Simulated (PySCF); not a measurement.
Isomers of [C7H8P]-.

All values: PBE0/pcSseg-1 (PySCF) at GFN2-xTB geometries, gas phase, one conformer each.

Question: Rank by the lowest Hirshfeld charge on any atom, highest value first.
A. `[PH-:1][CH2:2][c:3]1[cH:4][cH:5][cH:6][cH:7][cH:8]1` (charge -1) with H–P1–C2–C3 -63°, P1–C2–C3–C4 -84°
B. `[CH3:1][c:2]1[cH:3][cH:4][cH:5][c:6]([PH-:7])[cH:8]1` (charge -1) with C5–C6–P7–H 180°
C. `[CH3:1][P-:2][c:3]1[cH:4][cH:5][cH:6][cH:7][cH:8]1` (charge -1) with C1–P2–C3–C4 180°
D. `[CH2:1]=[CH:2][c:3]1[cH:4][cH:5][c:6]([CH3:7])[p-:8]1` (charge -1) with C1–C2–C3–C4 180°
E. `[CH2:1]=[CH:2][c:3]1[cH:4][p-:5][cH:6][c:7]1[CH3:8]` (charge -1) with C1–C2–C3–C4 -2°
F. `[CH2:1]=[CH:2][c:3]1[cH:4][p-:5][c:6]([CH3:7])[cH:8]1` (charge -1) with C1–C2–C3–C4 180°

Answer: D (-0.189 e), E (-0.201 e), F (-0.212 e), C (-0.302 e), B (-0.407 e), A (-0.493 e).

Question: Rank by HOMO–LUMO gap, highest first.
A. `[CH2:1]=[CH:2][c:3]1[cH:4][p-:5][c:6]([CH3:7])[cH:8]1` (charge -1) with C1–C2–C3–C4 180°
B. `[CH2:1]=[CH:2][c:3]1[cH:4][p-:5][cH:6][c:7]1[CH3:8]` (charge -1) with C1–C2–C3–C4 -2°
C. `[CH3:1][P-:2][c:3]1[cH:4][cH:5][cH:6][cH:7][cH:8]1` (charge -1) with C1–P2–C3–C4 180°
D. `[PH-:1][CH2:2][c:3]1[cH:4][cH:5][cH:6][cH:7][cH:8]1` (charge -1) with H–P1–C2–C3 -63°, P1–C2–C3–C4 -84°

Answer: A (4.58 eV), B (4.44 eV), C (3.76 eV), D (2.79 eV).

All values together:

```csv
SMILES,HOMO (eV),LUMO (eV),lowest IAO charge (e),highest IAO charge (e),lowest Hirshfeld charge (e),highest Hirshfeld charge (e)
C[P-]c1ccccc1,0.59,4.34,-0.596 (C),+0.125 (H),-0.302 (P),+0.018 (H)
C=Cc1[p-]ccc1C,-0.49,3.92,-0.440 (C),+0.132 (H),-0.194 (C),+0.023 (H)
C=Cc1c[p-]cc1C,-0.49,3.94,-0.458 (C),+0.126 (H),-0.201 (P),+0.025 (H)
Cc1cccc([PH-])c1,0.48,4.30,-0.416 (C),+0.133 (H),-0.407 (P),+0.030 (H)
[PH-]Cc1ccccc1,0.98,3.77,-0.534 (P),+0.136 (H),-0.493 (P),+0.030 (H)
C=Cc1c[p-]c(C)c1,-0.44,4.14,-0.436 (C),+0.125 (H),-0.212 (P),+0.023 (H)
C=Cc1ccc(C)[p-]1,-0.54,4.04,-0.418 (C),+0.131 (H),-0.189 (C),+0.019 (H)
```

Conformers: `[CH3:1][P-:2][c:3]1[cH:4][cH:5][cH:6][cH:7][cH:8]1` (charge -1) with C1–P2–C3–C4 180°; `[CH2:1]=[CH:2][c:3]1[p-:4][cH:5][cH:6][c:7]1[CH3:8]` (charge -1) with C1–C2–C3–P4 -3°; `[CH2:1]=[CH:2][c:3]1[cH:4][p-:5][cH:6][c:7]1[CH3:8]` (charge -1) with C1–C2–C3–C4 -2°; `[CH3:1][c:2]1[cH:3][cH:4][cH:5][c:6]([PH-:7])[cH:8]1` (charge -1) with C5–C6–P7–H 180°; `[PH-:1][CH2:2][c:3]1[cH:4][cH:5][cH:6][cH:7][cH:8]1` (charge -1) with H–P1–C2–C3 -63°, P1–C2–C3–C4 -84°; `[CH2:1]=[CH:2][c:3]1[cH:4][p-:5][c:6]([CH3:7])[cH:8]1` (charge -1) with C1–C2–C3–C4 180°; `[CH2:1]=[CH:2][c:3]1[cH:4][cH:5][c:6]([CH3:7])[p-:8]1` (charge -1) with C1–C2–C3–C4 180°.

Cost: 7 timed runs behind this (PBE0/pcSseg-1 NMR shielding; inputs of 16 atoms) took 24 to 82 s of wall time each (median 29 s), on one thread of Arm Neoverse V1 or Arm Neoverse V2 (where recorded). Some hosts were shared with other jobs.
